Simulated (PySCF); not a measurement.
C2H5NO, triplet, geometry from GFN2-xTB (a higher spin typed on purpose: for a closed-shell molecule this is an excited state); M062X/6-31G, IEF-PCM(2-propanol) in PySCF.

Here is a job for PySCF.
```python
from pyscf import gto, scf, dft, solvent

mol = gto.M(
    atom='''
C    -1.21735835   -0.26145570   -0.62034408
C     0.04930435    0.31957429    0.08182206
N     1.23994571   -0.17898554   -0.55804026
O    -0.07209411    0.22247091    1.36960161
H    -1.28417928   -1.34003236   -0.47075497
H    -1.11109065   -0.03092680   -1.67682390
H    -2.09037963    0.22508281   -0.19824367
H     2.04483869    0.05490523    0.01278418
H     1.34626772    0.21539119   -1.48636066
''',
    basis='6-31g',
    spin=2,
    verbose=4,
)

mf = dft.UKS(mol)
mf.xc = 'm062x'
mf = mf.PCM()
mf.with_solvent.method = 'IEF-PCM'
mf.with_solvent.eps = 19.264
mf.kernel()
```

Problem. Predict the main parts of the log of this PySCF run.

Solution. 
```
PySCF version 2.14.0

[INPUT] verbose = 4
[INPUT] num. atoms = 9
[INPUT] num. electrons = 32
[INPUT] charge = 0
[INPUT] spin (= nelec alpha-beta = 2S) = 2
[INPUT] symmetry False subgroup None
[INPUT] Mole.unit = angstrom
[INPUT] Symbol           X                Y                Z      unit          X                Y                Z       unit  Magmom
[INPUT]  1 C     -1.217358350000  -0.261455700000  -0.620344080000 AA   -2.300473876952  -0.494079666706  -1.172280414195 Bohr   0.0
[INPUT]  2 C      0.049304350000   0.319574290000   0.081822060000 AA    0.093171718250   0.603907884552   0.154621284348 Bohr   0.0
[INPUT]  3 N      1.239945710000  -0.178985540000  -0.558040260000 AA    2.343157801229  -0.338233650857  -1.054543257881 Bohr   0.0
[INPUT]  4 O     -0.072094110000   0.222470910000   1.369601610000 AA   -0.136238123094   0.420409090583   2.588171942663 Bohr   0.0
[INPUT]  5 H     -1.284179280000  -1.340032360000  -0.470754970000 AA   -2.426747134041  -2.532294158455  -0.889597965078 Bohr   0.0
[INPUT]  6 H     -1.111090650000  -0.030926800000  -1.676823900000 AA   -2.099657028065  -0.058443181909  -3.168737930125 Bohr   0.0
[INPUT]  7 H     -2.090379630000   0.225082810000  -0.198243670000 AA   -3.950244997070   0.425344866248  -0.374626242229 Bohr   0.0
[INPUT]  8 H      2.044838690000   0.054905230000   0.012784180000 AA    3.864185093014   0.103755847506   0.024158598927 Bohr   0.0
[INPUT]  9 H      1.346267720000   0.215391190000  -1.486360660000 AA    2.544077281143   0.407030358744  -2.808814569728 Bohr   0.0

nuclear repulsion = 118.851492556634
number of shells = 30
number of NR pGTOs = 108
number of NR cGTOs = 46
basis = 6-31g
ecp = {}

******** <class 'pyscf.solvent._attach_solvent.PCMUKS'> ********
method = PCMUKS
initial guess = minao
damping factor = 0
level_shift factor = 0
DIIS = <class 'pyscf.scf.diis.CDIIS'>
diis_start_cycle = 1
diis_space = 8
diis_damp = 0
SCF conv_tol = 1e-09
SCF conv_tol_grad = None
SCF max_cycles = 50
direct_scf = True
direct_scf_tol = 1e-13
number electrons alpha = 17  beta = 15
XC library pyscf.dft.libxc version 7.1.2
    S. Lehtola, C. Steigemann, M. J. T. Oliveira, and M. A. L. Marques,  SoftwareX 7, 1–5 (2018)
XC functionals = m062x
    Y. Zhao and D. G. Truhlar,  Theor. Chem. Acc. 120, 215 (2008)
    Y. Zhao and D. G. Truhlar,  Theor. Chem. Acc. 120, 215 (2008)
radial grids:
    Treutler-Ahlrichs [JCP 102, 346 (1995); DOI:10.1063/1.469408] (M4) radial grids

becke partition: Becke, JCP 88, 2547 (1988); DOI:10.1063/1.454033
pruning grids: <function nwchem_prune>
grids dens level: 3
symmetrized grids: False
atomic radii adjust function: <function treutler_atomic_radii_adjust>
small_rho_cutoff = 0
******** <class 'pyscf.solvent.pcm.PCM'> (In testing) ********

WARN: PCM is an experimental feature. It is still in testing.
Features and APIs may be changed in the future.

lebedev_order = 29 (302 grids per sphere)
eps = 19.264
frozen = False
Set gradient conv threshold to 3.16228e-05
tot grids = 105264
PCM E_diel = -0.000262474027756376
Solvent Energy = -0.000262474027756376
init E= -209.358704243882

PCM E_diel = -0.0297243940673865
Solvent Energy = -0.0297243940673865
cycle= 1 E= -208.800166248258  delta_E= 0.559  |g|= 0.403  |ddm|= 2.12
PCM E_diel = -0.0102666540987534
Solvent Energy = -0.0102666540987534
cycle= 2 E= -208.751520872071  delta_E= 0.0486  |g|= 0.611  |ddm|= 0.849
PCM E_diel = -0.0128844946419094
Solvent Energy = -0.0128844946419094
cycle= 3 E= -208.895965913579  delta_E= -0.144  |g|= 0.0554  |ddm|= 0.536
PCM E_diel = -0.0123208640342392
Solvent Energy = -0.0123208640342392
cycle= 4 E= -208.900175554674  delta_E= -0.00421  |g|= 0.0431  |ddm|= 0.136
PCM E_diel = -0.0120628894920179
Solvent Energy = -0.0120628894920179
cycle= 5 E= -208.901815187552  delta_E= -0.00164  |g|= 0.0154  |ddm|= 0.0642
PCM E_diel = -0.0117551531896142
Solvent Energy = -0.0117551531896142
cycle= 6 E= -208.902611986635  delta_E= -0.000797  |g|= 0.0065  |ddm|= 0.07
PCM E_diel = -0.0116865161261027
Solvent Energy = -0.0116865161261027
cycle= 7 E= -208.902736730179  delta_E= -0.000125  |g|= 0.00345  |ddm|= 0.0229
PCM E_diel = -0.0116528392366635
Solvent Energy = -0.0116528392366635
cycle= 8 E= -208.902805424208  delta_E= -6.87e-05  |g|= 0.00251  |ddm|= 0.0171
PCM E_diel = -0.0116443304527983
Solvent Energy = -0.0116443304527983
cycle= 9 E= -208.902850660747  delta_E= -4.52e-05  |g|= 0.00196  |ddm|= 0.0134
PCM E_diel = -0.0116477081626048
Solvent Energy = -0.0116477081626048
cycle= 10 E= -208.902906285475  delta_E= -5.56e-05  |g|= 0.00128  |ddm|= 0.0227
PCM E_diel = -0.011643257026531
Solvent Energy = -0.011643257026531
cycle= 11 E= -208.902932588933  delta_E= -2.63e-05  |g|= 0.00112  |ddm|= 0.018
PCM E_diel = -0.011642098586877
Solvent Energy = -0.011642098586877
cycle= 12 E= -208.902941044441  delta_E= -8.46e-06  |g|= 0.000285  |ddm|= 0.0146
PCM E_diel = -0.0116412281452786
Solvent Energy = -0.0116412281452786
cycle= 13 E= -208.902941456859  delta_E= -4.12e-07  |g|= 8.41e-05  |ddm|= 0.00271
PCM E_diel = -0.0116409429329246
Solvent Energy = -0.0116409429329246
cycle= 14 E= -208.902941474979  delta_E= -1.81e-08  |g|= 5.57e-05  |ddm|= 0.000582
PCM E_diel = -0.011641349567463
Solvent Energy = -0.011641349567463
cycle= 15 E= -208.902941479204  delta_E= -4.23e-09  |g|= 1.93e-05  |ddm|= 0.000112
PCM E_diel = -0.0116415442326421
Solvent Energy = -0.0116415442326421
cycle= 16 E= -208.902941480782  delta_E= -1.58e-09  |g|= 5.35e-06  |ddm|= 0.000111
PCM E_diel = -0.0116415461807889
Solvent Energy = -0.0116415461807889
cycle= 17 E= -208.90294148089  delta_E= -1.07e-10  |g|= 2.1e-06  |ddm|= 2.63e-05
PCM E_diel = -0.0116415430263408
Solvent Energy = -0.0116415430263408
Extra cycle  E= -208.902941480896  delta_E= -6.37e-12  |g|= 1.45e-06  |ddm|= 5.83e-06
converged SCF energy = -208.902941480896  <S^2> = 2.0050333  2S+1 = 3.0033536
```
